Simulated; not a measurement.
Someone proposes this structure and relaxes it. C3H10Ge (intended: SMILES C[CH](C)[GeH3]), torsions set: H5-C1-C2-Ge4 = 180 deg, Ge4-C2-C3-H9 = 0 deg, C1-C2-Ge4-H12 = -60 deg.

```xyz
14

C     -0.5991     1.2560    -0.6272
C     -0.2347     0.1772     0.3917
C     -1.0565    -1.0911     0.1659
Ge     1.6714    -0.2355     0.2697
H     -1.6822     1.4940    -0.5615
H     -0.3667     0.9146    -1.6588
H     -0.0259     2.1842    -0.4180
H     -0.4406     0.5625     1.4135
H     -0.3833    -1.9559    -0.0156
H     -1.6922    -1.3084     1.0511
H     -1.7096    -0.9663    -0.7238
H      1.9969    -0.7470    -1.1567
H      2.0285    -1.3296     1.3077
H      2.4940     1.0452     0.5619
```
Charge 0, spin multiplicity 1.

Level of theory: PBE0/def2-TZVP, restricted.

After 15 energy evaluations the energy has fallen by 0.225 eV and the intended bonds are there. The end point (Cs): minimum. The set torsions now read -178, 58, -63°.

Final geometry:
```xyz
14

C     -0.6555     1.2917    -0.5035
C     -0.2136     0.1447     0.3959
C     -1.0470    -1.1085     0.1623
Ge     1.7064    -0.2334     0.1626
H     -1.7156     1.5205    -0.3490
H     -0.5300     1.0380    -1.5608
H     -0.0887     2.2065    -0.3130
H     -0.3267     0.4532     1.4415
H     -0.7632    -1.9231     0.8333
H     -2.1111    -0.9031     0.3221
H     -0.9383    -1.4716    -0.8645
H      1.9725    -0.6884    -1.2868
H      2.1622    -1.3533     1.1180
H      2.5487     1.0267     0.4418
```

The multiplicity was held at 1; other spin states were not compared, and one may lie lower. Bonds are judged by distance (1.2 times the sum of covalent radii, 1.32 for bridging hydrogen, 1.5 where pieces are held stiffly; atoms across a flat four-ring of two O, N, S or halogen bridges, and doubly bridged s-block atoms, are not joined).
